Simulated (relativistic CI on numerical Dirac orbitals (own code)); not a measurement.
# Sensitivity of the levels of Lr¹⁴⁺ to α and to the nuclear radius

Method of calculation: Dirac-Coulomb-Breit CI, orbitals from a KLI potential per configuration, derivatives by finite differences, unscaled Slater integrals, QED left out (own radial code, finite nucleus).

Configurations in the expansion (outside the closed core [Xe] 4f14 5d10): 5f⁸6s²6p, 5f¹⁰6s. The list is cut by size and lacks configurations that can hold low levels.

With x = (α/α₀)² − 1 an excitation energy changes as ω = ω₀ + qx; K = 2q/ω₀ is the relative enhancement. Terms are leading LS components, so labels can repeat. The field-shift factor is F = δν/δ⟨r²⟩ for the transition from the lowest level.

Lowest level 5f⁸6s²6p ⁸D°11/2.

```
           Level  ω₀ (cm⁻¹)  q (cm⁻¹)         K  F (GHz/fm²)
5f⁸6s²6p ⁶G°13/2     8437.6      4962      1.18         -7.8
 5f⁸6s²6p ⁶D°7/2     8549.5    -339.2   -0.0793        -1.45
 5f⁸6s²6p ⁸F°9/2    10065.2     12290      2.44         8.38
 5f⁸6s²6p ⁴F°9/2    16006.3     -1176    -0.147        -5.94
 5f⁸6s²6p ⁸G°5/2    17140.6     13570      1.58         9.04
 5f⁸6s²6p ⁸G°3/2    18266.5      7457     0.816         4.38
5f⁸6s²6p ⁶G°11/2    22678.6      8259     0.728         1.41
 5f⁸6s²6p ⁸G°1/2    22980.0     15170      1.32         12.5
 5f⁸6s²6p ⁶F°5/2    25593.1      7233     0.565        -4.52
 5f⁸6s²6p ⁸G°7/2    25948.6     10740     0.828         3.11
 5f⁸6s²6p ⁶F°3/2    30743.9     18580      1.21         1.68
 5f⁸6s²6p ⁶D°1/2    32307.0     23890      1.48        -2.07
 5f⁸6s²6p ⁶D°7/2    33039.8     21300      1.29         13.9
5f⁸6s²6p ⁸D°11/2    33145.4     11120     0.671         -2.6
5f⁸6s²6p ⁴L°13/2    34023.2    -97.65  -0.00574       -0.322
 5f⁸6s²6p ⁴H°9/2    39086.7      6234     0.319         6.12
5f⁸6s²6p ⁴I°15/2    41756.7      4888     0.234         6.99
5f⁸6s²6p ⁶K°19/2    42266.7      9309      0.44         7.09
 5f⁸6s²6p ⁶H°7/2    42331.9      9152     0.432         3.67
5f⁸6s²6p ⁴M°21/2    43268.0      8421     0.389         5.77
5f⁸6s²6p ⁶I°11/2    43944.7     10310     0.469         9.93
5f⁸6s²6p ⁶L°17/2    44738.9      8838     0.395         9.93
 5f⁸6s²6p ⁸F°3/2    44810.5     16830     0.751         10.2
```

At this charge energies of transitions that change n are usually good to better than 1 %, and those within a shell (Δn = 0) to a few per cent. Terms inside the open d or f shell come out 10 to 20 % too wide with unscaled integrals. Levels and lines within the n = 5 or 6 shells can be off by up to 10 % or somewhat more, and those that change n by about 2 %, since core polarisation is missing.
